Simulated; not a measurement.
One change: `[NH2][AlH][CH2][SiH2]Cl` becomes `NBC[SiH2]Cl`.

PBE0-D4/def2-TZVP geometries, multiplicity 1. Each molecule was computed in one conformer, which needn't be the lowest.

```csv
property,`[NH2][AlH][CH2][SiH2]Cl`
HOMO–LUMO gap (PBE/def2-TZVPP) / eV,4.91
size of the dipole moment (B3LYP/def2-TZVPP) / D,1.05
HOMO–LUMO gap (PBE0/def2-TZVPP) / eV,7.02
size of the dipole moment (PBE/def2-TZVPP) / D,0.96
HOMO energy (ωB97M-V/def2-TZVPP) / eV,-9.93
size of the dipole moment (ωB97M-V/def2-TZVPP) / D,1.05
```

(1) Give the same properties after the change, and the shifts. (An estimate is asked.)

## Answers

(1) The calculation gave: 
```csv
property,`NBC[SiH2]Cl`,shift
HOMO–LUMO gap (PBE/def2-TZVPP) / eV,6.18,1.27
size of the dipole moment (B3LYP/def2-TZVPP) / D,1.66,0.61
HOMO–LUMO gap (PBE0/def2-TZVPP) / eV,8.43,1.41
size of the dipole moment (PBE/def2-TZVPP) / D,1.70,0.74
HOMO energy (ωB97M-V/def2-TZVPP) / eV,-10.51,-0.58
size of the dipole moment (ωB97M-V/def2-TZVPP) / D,1.66,0.61
```

With PBE0 the HOMO falls by 0.73 eV and the LUMO rises by 0.68 eV, so the gap widens by about 1.41 eV. PBE moves the HOMO by -0.75 eV and ωB97M-V by -0.58 eV. Dipoles are sizes alone; their direction can turn.

B3LYP here is the variant with VWN-RPA as its local correlation; programs differ in this.

Positive LUMOs are unbound, so they and the gaps depend on the basis.

Wall-clock times of runs on species here (12 atoms): PBE0-D4/def2-TZVPP single point (2 runs), 3.1 to 3.5 s each; wB97M-V/def2-TZVPP single point (2 runs), 11 to 13 s each; PBE0-D4/def2-TZVP relaxation (2 runs), 61 to 66 s each. They ran on 4 threads of Arm Neoverse V1 or Intel Xeon Platinum 8488C. The hosts were shared with other jobs. The program was a development build.
